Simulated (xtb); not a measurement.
C7H8CuN, triplet, at the geometry of the source list (GFN-xTB shapes and energies of metal compounds can be far from the true ones) (the multiplicity is a formal guess). Base run: GFN0-xTB (xtb 6.7.1).

Here is a job for xtb.
```
$ xtb mol.xyz --gfn 0 --uhf 2 --json

# file mol.xyz
17

Cu    -0.15700000    -0.05940000    -0.22970000
C     -2.08770000    -0.64720000    -0.99490000
C     -1.12710000    -1.60180000    -1.39060000
C     -0.17370000    -0.95050000    -2.20060000
C     -0.54490000     0.40630000    -2.30600000
C     -1.72780000     0.59380000    -1.56120000
H     -2.98270000    -0.84810000    -0.42900000
H     -1.16110000    -2.65790000    -1.17820000
H      0.64870000    -1.42200000    -2.71350000
H     -0.05480000     1.14980000    -2.91310000
H     -2.29980000     1.50530000    -1.50130000
C      2.20380000     0.85620000     3.28850000
N      1.44550000     0.56290000     2.16050000
C      0.81160000     0.31330000     1.21620000
H      2.13080000     1.92260000     3.50960000
H      3.24720000     0.59390000     3.10520000
H      1.82920000     0.28290000     4.13840000
```

Each row names what was changed in the base input (with any setting that the change needs).

```json
[
 {"change": "base", "ΔE vs base (kcal/mol)": "0.000"},
 {"change": "etemp = 5000", "ΔE vs base (kcal/mol)": "-32.91"},
 {"change": "etemp = 3000", "ΔE vs base (kcal/mol)": "-16.81"},
 {"change": "acc = 1000", "ΔE vs base (kcal/mol)": "0.000"},
 {"change": "acc = 0.1", "ΔE vs base (kcal/mol)": "0.000"},
 {"change": "etemp = 10000", "ΔE vs base (kcal/mol)": "-86.1"}
]
```
